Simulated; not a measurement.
The gradient vanishes at this geometry of [Na(OH)]+ (point group Cs).

```xyz
3

Na    -1.3952    -0.8349    -0.8595
O      0.4023     0.0919     0.2057
H      0.9928     0.7430     0.6537
```
Charge +1, spin multiplicity 2.

Minimum or saddle, according to PBE/def2-TZVP, unrestricted?

Minimum. Harmonic wavenumbers (cm⁻¹): 129, 261, 3587. At this point <S²> = 0.75.
